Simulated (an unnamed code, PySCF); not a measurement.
Three-fold rotor about C1–Si2 in C2H6Si (SMILES C[Si]C); single points on GFN2-xTB geometries with the dihedral held.
Staggered geometry (60°) (charge 0, multiplicity 1):
```json
[
 {"atom": "C", "x (Å)": "1.4485", "y (Å)": "-0.0579", "z (Å)": "0.0621"},
 {"atom": "Si", "x (Å)": "0.2156", "y (Å)": "0.5342", "z (Å)": "-1.2940"},
 {"atom": "C", "x (Å)": "-1.0356", "y (Å)": "-0.9280", "z (Å)": "-1.2132"},
 {"atom": "H", "x (Å)": "1.8842", "y (Å)": "-1.0251", "z (Å)": "-0.1904"},
 {"atom": "H", "x (Å)": "2.2711", "y (Å)": "0.6425", "z (Å)": "0.1946"},
 {"atom": "H", "x (Å)": "0.9556", "y (Å)": "-0.1650", "z (Å)": "1.0290"},
 {"atom": "H", "x (Å)": "-0.5475", "y (Å)": "-1.8845", "z (Å)": "-1.4037"},
 {"atom": "H", "x (Å)": "-1.8323", "y (Å)": "-0.8194", "z (Å)": "-1.9468"},
 {"atom": "H", "x (Å)": "-1.5066", "y (Å)": "-0.9920", "z (Å)": "-0.2317"}
]
```

Cores are frozen in the correlated methods. CBS(a, b) extrapolates the correlation energy as X⁻³ and adds the Hartree–Fock energy of set b. MP2 and its Hartree–Fock in cc-pV(Q+d)Z are density fitted. Rows in 6-31G* carry no dispersion term and start afresh at each structure (6-31G* with six Cartesian d functions).

The values were computed with the unnamed code (Gaussian basis) for Hartree–Fock, density functionals and correlated methods; PySCF for 6-31G* rows. Each number belongs to the level named beside it.

Energies above the staggered point (kcal/mol):

```csv
dihedral (°),PBE/def2-TZVPP,B3LYP/6-31G*,"MP2/CBS(cc-pV(T+d)Z, cc-pV(Q+d)Z) + ΔCCSD(T)/cc-pV(T+d)Z"
0,0.367,0.395,0.539
20,0.234,0.258,0.361
40,0.037,0.047,0.077
60,0.000,0.000,0.000
80,0.048,0.058,0.091
100,0.234,0.257,0.360
120,0.369,0.394,0.539
```

Moments of inertia of the two ends about the bond: 3.107 and 61.098 u Å².

Task: Fit V = V₃/2 (1 − cos 3φ) + V₆/2 (1 − cos 6φ), φ counted from the staggered point, and estimate the harmonic torsional frequency.

Result: 
V₃ is the energy at φ = 60°; at φ = 20° (mean of both sides) V = 0.25 V₃ + 0.75 V₆. The reduced moment I₁I₂/(I₁ + I₂) = 2.957 u Å² gives F = 16.8576/I = 5.702 cm⁻¹ (a rough rule where the frame isn't a symmetric top). Near the minimum V = kφ²/2 with k = (9V₃ + 36V₆)/2, and ω = √(2Fk), with 1 kcal/mol = 349.755 cm⁻¹.
- PBE/def2-TZVPP: V₃ = 0.37, V₆ = -0.066 kcal/mol, k = 166 cm⁻¹/rad², ω = 43 cm⁻¹
- B3LYP/6-31G*: V₃ = 0.39, V₆ = -0.062 kcal/mol, k = 231 cm⁻¹/rad², ω = 51 cm⁻¹
- MP2/CBS(cc-pV(T+d)Z, cc-pV(Q+d)Z) + ΔCCSD(T)/cc-pV(T+d)Z: V₃ = 0.54, V₆ = -0.068 kcal/mol, k = 423 cm⁻¹/rad², ω = 69 cm⁻¹

The unnamed code is a program for electronic structure.
